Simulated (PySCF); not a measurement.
**Peak assignment**

Bonds (- single, = double, # triple, : aromatic): Si1-O2, O2-C3, C3-C4, C4-O5, O5-C6, C6-C7, C7-Si8, Si8-C3. Si1 carries H9, H10, H11; C3 carries H12; C4 carries H13, H14; C6 carries H15, H16; C7 carries H17, H18; Si8 carries H19, H20. Stereochemistry as in [SiH3]O[C@H]1COCC[SiH2]1. H14, H16, H17, H20 are cis to O2 on the ring; H13, H15, H18, H19 are trans to O2 on the ring.

Calculated, not measured (PySCF): structure optimised with PBE0-D3(BJ)/def2-SVP, shieldings: GIAO PBE0/pcSseg-1. Fast rotation and ring inversion assumed for equivalent nuclei, in vacuum, a single conformation, relativity neglected.

Shifts are taken against calculated references (same method and geometry level): ¹³C (σref 184.41), ¹H (σref 31.27) against TMS.

Question: Assign these signals to the numbered atoms. ¹³C{¹H} NMR (computed): δ 76.3, 69.3, 62.6, 11.3.

Answer: 
| δ (ppm) | atoms | environment | reason |
| --- | --- | --- | --- |
| 76.3 | C4 | sp3 CH2 bonded to O | the inductive effect lowers its shielding |
| 69.3 | C6 | sp3 CH2 bonded to O | – |
| 62.6 | C3 | sp3 CH bonded to O and Si | pulled downfield by the heteroatom |
| 11.3 | C7 | sp3 CH2 bonded to Si | an electropositive neighbour leaves it electron-rich and shielded |

Question: Assign these signals to the numbered atoms. ¹H NMR (500 MHz, computed): δ 4.83 (s, 3H), 4.47 (m, 1H), 4.18 (m, 1H), 4.17 (m, 1H), 4.00 (m, 1H), 3.25 (m, 1H), 3.16 (m, 1H), 3.13 (m, 1H), 0.94 (m, 1H), 0.62 (m, 1H).

Answer: 
| δ (ppm) | atoms | environment | reason |
| --- | --- | --- | --- |
| 4.83 | H9/H10/H11 | hydrogen on a silicon bonded to O | – |
| 4.47 | H19 | hydrogen on a silicon bonded to 2 C, in a 6-membered ring | – |
| 4.18 | H15 | hydrogen on an sp3 CH2 bonded to O | its carbon carries O, an electronegative neighbour |
| 4.17 | H13 | hydrogen on an sp3 CH2 bonded to O | – |
| 4.00 | H20 | hydrogen on a silicon bonded to 2 C, in a 6-membered ring | – |
| 3.25 | H12 | hydrogen on an sp3 CH bonded to O and Si | its carbon carries O, which withdraws density |
| 3.16 | H16 | hydrogen on an sp3 CH2 bonded to O | its carbon carries O, an electronegative neighbour |
| 3.13 | H14 | hydrogen on an sp3 CH2 bonded to O | – |
| 0.94 | H18 | hydrogen on an sp3 CH2 bonded to Si | – |
| 0.62 | H17 | hydrogen on an sp3 CH2 bonded to Si | an electropositive neighbour shields it, as in TMS itself |

H15 and H13; H12 and H16; H16 and H14 lie closer than the usual error of such a calculation, so a measured spectrum could show them in the other order.

Shifts are as computed. Against solution values, carbons near 30 ppm lie about +2 ppm off and those near 130 ppm about +5 ppm. Of 1211 compounds with measured shifts, 218 miss one by over three times the rms of a fit or turn the order of signals round; such compounds aren't used in these exercises. Multiplicities follow the n + 1 count of equivalent neighbours, as no J values were calculated; m marks all less simple cases, F and P coupling included.

The PBE0/pcSseg-1 NMR shielding run behind this (20 atoms in its input) took 91 s (wall time) on one thread of Arm Neoverse N1, with a peak memory of 0.98 GiB. The host was shared with other jobs, which can slow a run.
